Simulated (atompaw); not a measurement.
Logarithmic derivatives: iridium, PAW (atompaw)

iridium (Ir), PAW, made with atompaw 4.2.0.5 (PBEsol, scalar-relativistic). Core [Xe], reference 4f14 5d8 6s1 6p0. Waves: 6s (bound): rc 2.65 bohr; 6s channel at 0.2 Ry: rc 2.65 bohr; 6p (bound, empty): rc 3.00 bohr; 6p channel at 1.6 Ry: rc 3.00 bohr; 5d (bound): rc 3.00 bohr; 5d channel at 1.95 Ry: rc 3.00 bohr; 4f (bound): rc 0.45 bohr; 4f channel at -1.85 Ry: rc 0.45 bohr. Local part: troulliermartins scheme with l = 4 at 0 Ry, radius 2.30 bohr. Core correction: smooth core density matched at 2.90 bohr. Augmentation charge: besselshape compensation charge, radius 2.40 bohr; PAW radius 3.00 bohr; waves and projectors: custom rrkj gramschmidtortho.

The phase is arctan(r·u′/u) with u = r·R(r), unwrapped; energies in Ry, scanned from -6 to 5 Ry. A pole is an energy at which the radial function vanishes at the test radius. The pseudo phase is shifted by a multiple of π to meet the all-electron one at the reference energy, and phase errors are pseudo minus all-electron; the curves can meet again beyond the range given. Levels narrower than the energy grid can be missing from the lists of poles. Where the grid stepped over a known ghost or core level, its pole and its step of π were put in at the level’s energy.

Task: For each channel, where are the poles, and over which energies does the pseudopotential scatter like the atom?

Result:

```
channel  radius (bohr)  reference energy (Ry)  poles, all-electron  poles, pseudo  unbroken range about the reference energy with phases within 0.05 rad  phase error 1 Ry above the reference energy (rad)
      s           3.00                  -0.41                 0.78    -0.49, 0.78                                                            -0.5 to 3.6                                             +0.000
      p           3.00                  -0.06          -3.83, 2.07     2.06, 2.84                                                            -3.8 to 2.7                                             -0.000
      d           3.00                  -0.40          -0.18, 4.35    -0.18, 4.26                                                        the whole range                                             -0.002
      f           3.00                  -4.38                 2.97           2.89                                                              below 3.7                                             +0.000
```

A Bessel basis up to 400 Ry misses an occupied level by 1.04 Ry, so cutoffs were not judged. Note: ghost state, extra bound levels that the all-electron valence spectrum of the same l lacks: s at -6.6 eV (other channels not judged).

Phases in the d channel:

| E (Ry) | all-electron | pseudo |
| --- | --- | --- |
| -6.00 | 1.435 | 1.435 |
| -5.76 | 1.432 | 1.432 |
| -5.52 | 1.429 | 1.429 |
| -5.28 | 1.426 | 1.426 |
| -5.04 | 1.423 | 1.422 |
| -4.80 | 1.419 | 1.419 |
| -4.56 | 1.415 | 1.415 |
| -4.32 | 1.411 | 1.410 |
| -4.08 | 1.406 | 1.405 |
| -3.84 | 1.401 | 1.400 |
| -3.60 | 1.395 | 1.395 |
| -3.36 | 1.389 | 1.388 |
| -3.12 | 1.382 | 1.381 |
| -2.88 | 1.374 | 1.373 |
| -2.64 | 1.365 | 1.364 |
| -2.40 | 1.354 | 1.353 |
| -2.16 | 1.341 | 1.340 |
| -1.92 | 1.325 | 1.324 |
| -1.68 | 1.305 | 1.303 |
| -1.44 | 1.277 | 1.275 |
| -1.20 | 1.234 | 1.232 |
| -0.96 | 1.157 | 1.154 |
| -0.72 | 0.944 | 0.941 |
| -0.48 | -0.498 | -0.499 |
| -0.24 | -1.507 | -1.508 |
| 0.00 | -1.684 | -1.685 |
| 0.24 | -1.771 | -1.773 |
| 0.48 | -1.841 | -1.843 |
| 0.72 | -1.916 | -1.918 |
| 0.96 | -2.012 | -2.014 |
| 1.20 | -2.158 | -2.160 |
| 1.44 | -2.414 | -2.416 |
| 1.68 | -2.897 | -2.899 |
| 1.92 | -3.564 | -3.564 |
| 2.16 | -4.032 | -4.032 |
| 2.40 | -4.277 | -4.278 |
| 2.64 | -4.414 | -4.416 |
| 2.88 | -4.499 | -4.502 |
| 3.12 | -4.559 | -4.562 |
| 3.36 | -4.602 | -4.606 |
| 3.60 | -4.636 | -4.641 |
| 3.84 | -4.665 | -4.670 |
| 4.08 | -4.689 | -4.695 |
| 4.32 | -4.710 | -4.717 |
| 4.56 | -4.730 | -4.738 |
| 4.80 | -4.749 | -4.759 |

Timing: the atompaw run behind this took 9.6 s on one thread (processor not recorded).
